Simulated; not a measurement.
Input file for CH$_{8}$B$_{2}$SSi (`BS[SiH2]BC`):

```yaml
crystal:
  periodic: [false, false, false]
  atoms:
    - {symbol: B, position_ang: [-2.197586, 0.918609, 0.337776]}
    - {symbol: S, position_ang: [-2.207927, -0.768044, -0.206027]}
    - {symbol: Si, position_ang: [-0.315428, -0.870323, -1.283825]}
    - {symbol: B, position_ang: [0.974029, -0.874948, 0.256092]}
    - {symbol: C, position_ang: [1.728213, 0.380598, 0.761776]}
    - {symbol: H, position_ang: [-3.130962, 1.277336, 0.987748]}
    - {symbol: H, position_ang: [-1.304399, 1.661444, 0.061713]}
    - {symbol: H, position_ang: [-0.373742, -2.131098, -2.070690]}
    - {symbol: H, position_ang: [-0.248786, 0.279845, -2.224197]}
    - {symbol: H, position_ang: [1.121545, -1.920711, 0.826174]}
    - {symbol: H, position_ang: [1.903708, 0.399140, 1.839739]}
    - {symbol: H, position_ang: [2.728375, 0.269826, 0.304182]}
    - {symbol: H, position_ang: [1.343161, 1.343726, 0.424338]}
basis:
  gaussian: {orbitals: def2-TZVPP}
correlation: {method: ccsd_t}
```

```sh
$ dft run in.yaml --threads 4 --pin off --events-out ev --progress --plain --max-ram 10444MiB
```

Output of the program, abridged:

```
Functional definition: HF
1661 factors; integrals over basis functions are off by at most 1.2e-3 eV
mean field evaluation 1: about -21178.8300 eV, gradient 3.0e1 eV
mean field evaluation 2: about -21179.0887 eV, gradient 3.0e1 eV
mean field evaluation 4: about -21182.1497 eV, gradient 3.4e0 eV
mean field evaluation 8: about -21182.2064 eV, gradient 2.0e-1 eV
mean field -21182.20670836 eV, -778.4317387167 hartree, gradient 2.6e-6 eV, S^2 0.000000; 0 other end points of the search recorded, 0 dependent functions left out
13 core orbitals not correlated: weight in the atoms' cores, before any rotation towards them, 1.000 or more for the frozen orbitals, at most 0.000 for the correlated occupied ones
reference -21182.20670836 eV, -778.4317387167 hartree; 14, 14 occupied and 262, 262 virtual orbitals, 1661 factors
second order -18.46560402 eV of doubles, -0.00000000 eV of singles
cycle   1  -19.76881260 eV  change    -1.3e0 eV  update   1.0e-1
cycle   2  -20.33082699 eV  change   -5.6e-1 eV  update   3.1e-2
cycle   3  -20.42478864 eV  change   -9.4e-2 eV  update   1.7e-2
cycle   4  -20.41656452 eV  change    8.2e-3 eV  update   5.8e-3
cycle   5  -20.41406672 eV  change    2.5e-3 eV  update   2.8e-3
cycle   6  -20.41428603 eV  change   -2.2e-4 eV  update   1.0e-3
cycle   7  -20.41430036 eV  change   -1.4e-5 eV  update   3.2e-4
cycle   8  -20.41440650 eV  change   -1.1e-4 eV  update   1.2e-4
cycle   9  -20.41443894 eV  change   -3.2e-5 eV  update   3.5e-5
cycle  10  -20.41442265 eV  change    1.6e-5 eV  update   1.5e-5
perturbative correction -0.85376741 eV, -0.0313753735 hartree
Total energy: -21203.47489841 eV, -779.2133302851 hartree
```

Hardware: 4 threads of an Arm Neoverse N1 on a shared host. Wall time 5.5 min, peak host memory 8.5 GiB.

The correlation energy is -21.268 eV, 4.0 % of it from (T); the T1 diagnostic reads 0.0141.
